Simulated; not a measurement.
The numbers below are computed, except where a source is named.
Species: Md0.5+. Configuration: [Xe] 4f14 5d10 5f13 6s1.5 6p6 7s2 (fractional occupations, a model configuration). Code: a radial shooting solver on a logarithmic mesh with Libxc functionals. Model: Dirac Kohn-Sham, BLYP, spin-unpolarised, spherical densities, finite nucleus; open shells fill j = l - 1/2 first; Fermi nuclear charge, rms radius 5.89 fm (estimated from 0.836 A^(1/3) + 0.57 fm).

Normalised radial functions P(r) = r R(r) (large component), r in bohr:

r	7s1/2
0.0009413	0.0276
0.001509	0.0352
0.002439	0.0425
0.003941	0.0464
0.006319	0.0411
0.01021	0.0185
0.0165	-0.0240
0.02667	-0.0646
0.04276	-0.0453
0.0691	0.0567
0.1117	0.0751
0.179	-0.0990
0.2893	-0.0318
0.4676	0.1817
0.7556	-0.1625
1.211	-0.2038
1.958	0.3614
3.164	0.6103
5.072	0.3301
8.197	0.0580

7s1/2: eigenvalue -7.401 eV, 6 radial nodes at r = 0.0129, 0.0543, 0.140, 0.304, 0.635, 1.47 bohr, <r> = 3.49 bohr, 90 % of the charge inside 5.11 bohr.

Cost: the run behind this took 0.27 s of wall time on one thread (processor not recorded).
